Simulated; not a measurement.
Values are calculated unless marked as measured or tabulated.
All-electron atom: Nb in [Kr] 4d4 5s1.

Level of theory: Dirac Kohn-Sham, LDA (Slater exchange, Perdew-Wang correlation), spin-unpolarised, spherical densities, finite nucleus; open shells fill j = l - 1/2 first; Fermi nuclear charge, rms radius 4.324 fm (a radial shooting solver on a logarithmic mesh with Libxc functionals).

Energy parts (hartree):
part                       energy
total                 -3816.00894
kinetic                3948.84506
electron-nucleus      -9219.87362
Hartree                1569.77276
exchange-correlation   -114.75314

Orbitals (lengths in bohr, moments of r in powers of bohr):
| orbital | occ. | eigenvalue (hartree) | <r^4> | <r> | small-component weight |
|---|---|---|---|---|---|
| 1s1/2 | 2 | -689.8739 | 8.018e-06 | 0.03613 | 2.23e-02 |
| 2s1/2 | 2 | -96.49643 | 0.001498 | 0.1579 | 4.54e-03 |
| 2p1/2 | 2 | -88.62231 | 0.0009974 | 0.1347 | 4.55e-03 |
| 2p3/2 | 4 | -85.10858 | 0.001111 | 0.1392 | 4.41e-03 |
| 3s1/2 | 2 | -16.07446 | 0.07948 | 0.4439 | 1.20e-03 |
| 3p1/2 | 2 | -13.10762 | 0.08313 | 0.4392 | 1.14e-03 |
| 3p3/2 | 4 | -12.53778 | 0.09108 | 0.4498 | 1.11e-03 |
| 3d3/2 | 4 | -7.27689 | 0.09892 | 0.4313 | 9.93e-04 |
| 3d5/2 | 6 | -7.17071 | 0.1019 | 0.4348 | 9.81e-04 |
| 4s1/2 | 2 | -2.14251 | 3.555 | 1.158 | 2.64e-04 |
| 4p1/2 | 2 | -1.32049 | 5.785 | 1.281 | 2.18e-04 |
| 4p3/2 | 4 | -1.24210 | 6.418 | 1.314 | 2.09e-04 |
| 4d3/2 | 4 | -0.11865 | 94.50 | 2.207 | 8.68e-05 |
| 4d5/2 | 0 | -0.11297 | 101.8 | 2.242 | 8.45e-05 |
| 5s1/2 | 1 | -0.15319 | 403.9 | 3.691 | 2.78e-05 |

The highest occupied level is 4d3/2 at -3.229 eV. Summed over all electrons, <r^2> = 59.58 bohr^2, which gives a Langevin (diamagnetic) susceptibility term of -47.2 x 10^-6 cm^3/mol.

Run on one thread of a shared host, so times are rough (AMD EPYC 7R43 64-Core Processor): 0.11 s of CPU time, 0.11 s wall, 14 iterations on 2437 mesh points.
